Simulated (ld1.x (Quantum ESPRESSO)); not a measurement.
**Transferability test, ultrasoft potential for Dy (Z = 66)**

ld1.x (Quantum ESPRESSO) 7.5 input, shortened:

```
&input
   title='Dy', zed=66., rel=2, dft='PBE', iswitch=3,
   config='[Xe] 4f9 5d1 6s2 6p0', rel_dist='average'
 /
 &inputp
   pseudotype=3, tm=.true., lloc=-1, rcloc=0.75,
   nlcc=.true., rcore=0.50,
   which_augfun='PSQ', rmatch_augfun=0.65
 /
8
5S  1  0   2.00   0.00  1.70  1.95  0.0
6S  2  0   2.00   0.00  1.70  1.95  0.0
5P  2  1   6.00   0.00  2.05  2.60  0.0
6P  3  1   0.00   0.00  2.05  2.60  0.0
5D  3  2   1.00   0.00  1.50  2.10  0.0
5D  3  2   0.00   2.55  1.50  2.10  0.0
4F  4  3   9.00   0.00  0.70  0.90  0.0
4F  4  3   0.00   0.15  0.70  0.90  0.0
 &test
   configts(1)='4f9 5s2 5p6 5d1 6s2 6p0'
 /
```

Open shells are filled in proportion to 2j + 1 (rel_dist='average').

Energies are relative to the spin-unpolarised reference configuration 4f9 5s2 5p6 5d1 6s2 6p0; without spin polarisation the order of configurations can differ from experiment. Not all tests gave a result: test run stopped at test 6 of 7 (negative rho).

Its overlap operator is not positive definite in a basis up to 400 Ry (lowest eigenvalue s -0.93, p1/2 -1.30, p3/2 -1.07, d3/2 -1.20), so the file is unfit for use: the generalised eigenproblem breaks down once the basis is large enough, and its test numbers describe a broken file.

```csv
valence configuration,charge,ΔE all-electron (eV),error AE − PS (meV)
4f10 5s2 5p6 5d0 6s2 6p0,0,-4.309,-166
4f10 5s2 5p6 5d0 6s1 6p0,+1,1.929,-165
4f10 5s2 5p6 5d0 6s0 6p0,+2,13.597,-150
4f10 5s2 5p6 5d1 6s0 6p0,+1,4.073,-220
4f9 5s2 5p6 5d0 6s0 6p0,+3,39.175,-68
```

The ghost test of this file was not conclusive.

Time and hardware: the calculation behind this took 4.9 s of wall time on one thread (processor not recorded).
